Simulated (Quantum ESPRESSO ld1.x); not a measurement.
Species: Th2+. Configuration: [Hg] 5f1 6p5.5 6d1 6f0.5 (fractional occupations, a model configuration). All-electron calculation, scalar-relativistic Kohn-Sham, PBEsol, spin-unpolarised, spherical densities, point nucleus. Program: ld1.x of Quantum ESPRESSO 7.5.

Normalised radial functions P(r) = r R(r), r in bohr:

| r | 6p | 5f | 7s |
|---|---|---|---|
| 0.002509 | 0.0084 | 0.0000 | 0.0437 |
| 0.004153 | 0.0185 | 0.0000 | 0.0518 |
| 0.006875 | 0.0390 | 0.0000 | 0.0512 |
| 0.01129 | 0.0757 | 0.0001 | 0.0309 |
| 0.01869 | 0.1279 | 0.0009 | -0.0179 |
| 0.03094 | 0.1582 | 0.0047 | -0.0730 |
| 0.0508 | 0.0749 | 0.0223 | -0.0565 |
| 0.08409 | -0.1487 | 0.0863 | 0.0706 |
| 0.1392 | -0.1649 | 0.2383 | 0.0784 |
| 0.2304 | 0.2431 | 0.3872 | -0.1415 |
| 0.3784 | 0.0897 | 0.2047 | 0.0190 |
| 0.6264 | -0.4641 | -0.3911 | 0.1982 |
| 1.037 | 0.2426 | -0.8150 | -0.2839 |
| 1.703 | 0.8712 | -0.6967 | -0.0904 |
| 2.818 | 0.4098 | -0.3285 | 0.5961 |
| 4.665 | 0.0430 | -0.0733 | 0.4211 |
| 7.723 | 0.0006 | -0.0052 | 0.0600 |
| 12.68 | 0.0000 | 0.0000 | 0.0009 |
| 20.99 | 0.0000 | 0.0000 | 0.0000 |

6p: eigenvalue -36.970 eV, 4 radial nodes at r = 0.0613, 0.174, 0.404, 0.927 bohr, <r> = 1.87 bohr, 90 % of the charge inside 2.68 bohr. 5f: eigenvalue -16.892 eV, 1 radial node at r = 0.461 bohr, <r> = 1.59 bohr, 90 % of the charge inside 2.57 bohr. 7s (empty): eigenvalue -15.830 eV, 6 radial nodes at r = 0.0160, 0.0654, 0.168, 0.369, 0.790, 1.81 bohr, <r> = 3.55 bohr, 90 % of the charge inside 5.04 bohr.

Timing: the run behind this took 0.88 s of wall time on one thread (processor not recorded).
